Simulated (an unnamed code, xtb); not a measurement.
# Two structures of C3H6AgB

Structure X: `C/C=C/[BH][Ag]`, a singlet. Structure Y: a singlet given by its coordinates. Both are isolated molecules in the gas phase, relaxed with PBE0-D3(BJ)/def2-SVP; the shapes shown needn't be the lowest conformers.

X (Å):

```yaml
atoms:
  - { symbol: C, position_ang: [-0.5144, 2.2390, 0.2408] }
  - { symbol: C, position_ang: [-1.6467, 1.2757, 0.2758] }
  - { symbol: C, position_ang: [-1.6290, 0.0340, 0.8133] }
  - { symbol: Ag, position_ang: [-3.0120, -2.7914, 1.5601] }
  - { symbol: B, position_ang: [-2.8899, -0.8424, 0.7680] }
  - { symbol: H, position_ang: [-0.7900, 3.1781, 0.7503] }
  - { symbol: H, position_ang: [0.3906, 1.8333, 0.7144] }
  - { symbol: H, position_ang: [-0.2754, 2.5174, -0.7998] }
  - { symbol: H, position_ang: [-2.5845, 1.6186, -0.1831] }
  - { symbol: H, position_ang: [-0.6897, -0.3023, 1.2703] }
  - { symbol: H, position_ang: [-3.8877, -0.3898, 0.2426] }
```

Y (Å):

| atom | x (Å) | y (Å) | z (Å) |
| --- | --- | --- | --- |
| C | -0.5556 | -1.2414 | 0.1336 |
| C | -1.0052 | -0.1469 | -0.4529 |
| C | -2.3431 | 0.5126 | -0.3267 |
| Ag | -1.8644 | -2.3669 | 1.5325 |
| B | 0.2791 | -2.3844 | 0.5821 |
| H | 0.2728 | -3.4254 | -0.0468 |
| H | 0.9941 | -2.2683 | 1.5592 |
| H | -0.2939 | 0.3515 | -1.1315 |
| H | -2.9968 | -0.0424 | 0.3658 |
| H | -2.2455 | 1.5451 | 0.0481 |
| H | -2.8519 | 0.5735 | -1.3031 |

Close contacts (Å): C1–C2 1.32, C1–Ag4 2.22, C1–B5 1.48, C2–C3 1.50, Ag4–B5 2.34, C2–H8 1.10, C3–H9 1.10, C3–H10 1.10, C3–H11 1.10, B5–H6 1.22, B5–H7 1.22.

Quicker runs give these differences E(Y) − E(X): GFN2-xTB −0.181 eV; HF/STO-3G +0.126 eV (at GFN2-xTB geometries); r2SCAN-D4/def2-SVP −0.039 eV (at GFN2-xTB geometries).

**Question.** Estimate E(Y) − E(X) at the level CCSD(T)/def2-SVP + ΔMP2/def2-TZVPP.

**Answer.** Calculated at CCSD(T)/def2-SVP + ΔMP2/def2-TZVPP: E(Y) − E(X) = +0.101 eV, so structure X lies lower.

The same difference at several levels:

| level | geometry | E(Y) − E(X) (eV) | departure from the last row (eV) | job, with rough time for the two |
| --- | --- | --- | --- | --- |
| GFN2-xTB | GFN2-xTB | −0.181 | −0.282 | optimisation |
| HF/STO-3G | GFN2-xTB | +0.126 | +0.025 | single point, 1.9 s |
| r2SCAN-D4/def2-SVP | GFN2-xTB | −0.039 | −0.140 | single point, 6.2 s |
| PBE0-D3(BJ)/def2-SVP | PBE0-D3(BJ)/def2-SVP | +0.064 | −0.038 | optimisation, 2.1 min |
| HF/def2-SVP | PBE0-D3(BJ)/def2-SVP | +0.138 | +0.037 | part of the CCSD(T) run |
| MP2/def2-SVP | PBE0-D3(BJ)/def2-SVP | +0.031 | −0.070 | part of the CCSD(T) run |
| CCSD(T)/def2-SVP | PBE0-D3(BJ)/def2-SVP | +0.071 | −0.031 | single point |
| CCSD(T)/def2-SVP + ΔMP2/def2-TZVPP | PBE0-D3(BJ)/def2-SVP | +0.101 |  | single point, 92 s |

GFN2-xTB, r2SCAN-D4/def2-SVP put the two in the other order. The largest departure from CCSD(T)/def2-SVP + ΔMP2/def2-TZVPP is that of GFN2-xTB, 0.282 eV. The last row adds to CCSD(T) the change of the MP2 difference between the two basis sets, here +0.031 eV.

With harmonic frequencies from PBE0-D3(BJ)/def2-SVP (ideal gas, rigid rotor, one conformer each, 200 K, 1 atm): on the last row, ΔE + ΔZPE = +0.018 eV. A mode under 50 cm⁻¹ makes harmonic enthalpies and free energies unreliable, so none is given.

The correlated steps freeze 4 core orbitals; the last core shell of Ag is correlated, in a basis made for valence electrons. Atoms past krypton carry core potentials in the def2 sets, other sets are all-electron and non-relativistic, and no spin–orbit term is included. Codes used: unnamed code, xtb 6.7.1; the last row on 2 threads of Arm Neoverse V1 on a shared host.
